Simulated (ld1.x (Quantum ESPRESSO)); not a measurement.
revPBE ultrasoft dataset for copper (Cu), scalar-relativistic all-electron reference.

The input file (ld1.x (Quantum ESPRESSO) 7.5):

```
&input
   title='Cu', zed=29., rel=1, dft='REVPBE', iswitch=3,
   config='[Ar] 3d9 4s2 4p0',
   nld=3, rlderiv=3.90, eminld=-3.0, emaxld=5.0, deld=0.02
 /
 &inputp
   pseudotype=3, tm=.true., lloc=-2, rcloc=3.15,
   nlcc=.false.,
   which_augfun='PSQ', rmatch_augfun_nc=.true.,
   file_pseudopw='Cu.UPF', file_wfcaegen='ae.wfc', file_wfcncgen='nc.wfc', file_beta='beta', file_chi='chi', file_wfcusgen='us.wfc'
 /
6
4S  1  0   2.00   0.00  2.00  2.35  0.0
4S  1  0   0.00   4.00  2.00  2.35  0.0
4P  2  1   0.00   0.00  3.40  3.60  0.0
4P  2  1   0.00   1.30  3.40  3.60  0.0
3D  3  2   9.00   0.00  0.85  1.10  0.0
3D  3  2   0.00  -0.30  0.85  1.10  0.0
 &test
   configts(1)='3d9 4s2 4p0'
 /
```

Command:

```bash
ld1.x < Cu.in > Cu.out
```

Resulting log (shortened: banner, matrices, multipoles, cross overlaps and the repeated all-electron block are left out):

```
Program LD1 v.7.5
     --------------------------- All-electron run ----------------------------

     Cu
     scalar relativistic calculation

     atomic number is 29.00
     dft =REVPBE   lsd =0 sic =0 latt =0  beta=0.20 tr2=1.0E-14
     Exchange-correlation= REVPBE
                           (   1   4   4   4   0   0   0)
     mesh =1199 r(mesh) = 100.25372 a.u. xmin = -7.00 dx = 0.01250
     1 Ry =  13.60569312 eV, c = 137.03599908

     n l     nl                  e(Ry)          e(Ha)          e(eV)
     1 0     1S 1( 2.00)      -650.9816      -325.4908     -8857.0562
     2 0     2S 1( 2.00)       -78.5233       -39.2617     -1068.3641
     2 1     2P 1( 6.00)       -67.8101       -33.9050      -922.6031
     3 0     3S 1( 2.00)        -8.8228        -4.4114      -120.0405
     3 1     3P 1( 6.00)        -5.6810        -2.8405       -77.2935
     3 2     3D 1( 9.00)        -0.6951        -0.3475        -9.4568
     4 0     4S 1( 2.00)        -0.4215        -0.2108        -5.7351
     4 1     4P 1( 0.00)        -0.0840        -0.0420        -1.1433

     final scf error:  5.2E-16 reached in  26 iterations

     Etot =   -3309.856411 Ry,   -1654.928205 Ha,  -45032.890609 eV

     Ekin =    3359.157438 Ry,    1679.578719 Ha,   45703.665248 eV
     Encl =   -7959.290854 Ry,   -3979.645427 Ha, -108291.668831 eV
     Eh   =    1425.175208 Ry,     712.587604 Ha,   19390.496530 eV
     Exc  =    -134.898203 Ry,     -67.449102 Ha,   -1835.383555 eV

     normalization and overlap integrals

     s(1S/1S) =  1.000000  <r> =   0.0521  <r2> =    0.0037  r(max) =   0.0341
     s(2S/2S) =  1.000000  <r> =   0.2351  <r2> =    0.0652  r(max) =   0.1960
     s(2P/2P) =  1.000000  <r> =   0.2064  <r2> =    0.0523  r(max) =   0.1585
     s(3S/3S) =  1.000000  <r> =   0.7091  <r2> =    0.5811  r(max) =   0.6112
     s(3P/3P) =  1.000000  <r> =   0.7443  <r2> =    0.6546  r(max) =   0.6189
     s(3D/3D) =  1.000000  <r> =   0.9577  <r2> =    1.2478  r(max) =   0.5961
     s(4S/4S) =  1.000000  <r> =   2.7348  <r2> =    8.7931  r(max) =   2.1602
     s(4P/4P) =  1.000000  <r> =   4.4864  <r2> =   24.8489  r(max) =   3.1431

     ------------------------ End of All-electron run ------------------------

     --------------------- Generating US pseudopotential ---------------------

      Generating local potential from pseudized AE potential:
      Matching radius rcloc =   3.1500
      Enforcing V''(0)=0 (lloc=-2)

      Local pseudo, rcloc= 3.183 Estimated cut-off energy=     2.94 Ry
      Wfc-us  4S rcutus= 2.358  Estimated cut-off energy=     8.17 Ry
      Wfc-us  4S rcutus= 2.358  Estimated cut-off energy=    19.32 Ry
      Wfc-us  4P rcutus= 3.606  Estimated cut-off energy=     5.84 Ry
      Wfc-us  4P rcutus= 3.606  Estimated cut-off energy=    12.04 Ry
      Wfc-us  3D rcutus= 1.114  Estimated cut-off energy=    92.84 Ry
      Wfc-us  3D rcutus= 1.114  Estimated cut-off energy=    95.05 Ry

     Q pseudized with Bessel functions
     Expected ecutrho=     559.3936 due to l1=  2   l2=  2

     ------------------- End of pseudopotential generation -------------------

     Computing logarithmic derivative in   3.91171
     Computing logarithmic derivative in   3.91171
     Computing the partial wave expansion
     R is outside the sphere for l=    0 j= 0.00
     R is outside the sphere for l=    0 j= 0.00
     R is outside the sphere for l=    1 j= 0.00
     R is outside the sphere for l=    1 j= 0.00
     R is outside the sphere for l=    2 j= 0.00
     R is outside the sphere for l=    2 j= 0.00

     ---------------------- Testing the pseudopotential ----------------------

     Cu
     scalar relativistic calculation

     atomic number is 29.00   valence charge is 11.00
     dft =REVPBE   lsd =0 sic =0 latt =0  beta=0.20 tr2=1.0E-14
     mesh =1199 r(mesh) = 100.25372 xmin = -7.00 dx = 0.01250

     n l     nl             e AE (Ry)        e PS (Ry)    De AE-PS (Ry)
     3 2     3D   1( 9.00)       -0.69506       -0.69506        0.00000
     1 0     4S   1( 2.00)       -0.42152       -0.42152        0.00000
     2 1     4P   1( 0.00)       -0.08403       -0.08403        0.00000

     eps = 1.7E-15  iter =  4

     Etot =   -3309.856411 Ry,   -1654.928205 Ha,  -45032.890609 eV
     Etotps =   -98.875661 Ry,     -49.437831 Ha,   -1345.271902 eV

     Ekin =      69.407607 Ry,      34.703803 Ha,     944.338596 eV
     Encl =    -184.185531 Ry,     -92.092766 Ha,   -2505.971815 eV
     Ehrt =      96.302621 Ry,      48.151311 Ha,    1310.263911 eV
     Ecxc =     -15.277789 Ry,      -7.638895 Ha,    -207.864911 eV
     Epseu=     -65.122569 Ry,     -32.561284 Ha,    -886.037683 eV

     ---------------------- End of pseudopotential test ----------------------
```

The ghost test of this file was not conclusive. Its overlap operator is not positive definite in a basis up to 400 Ry (lowest eigenvalue s -5.28), so the file is unfit for use: the generalised eigenproblem breaks down once the basis is large enough, and its test numbers describe a broken file.

Generation and configuration tests took about 2.4 s on one core of a shared server CPU.
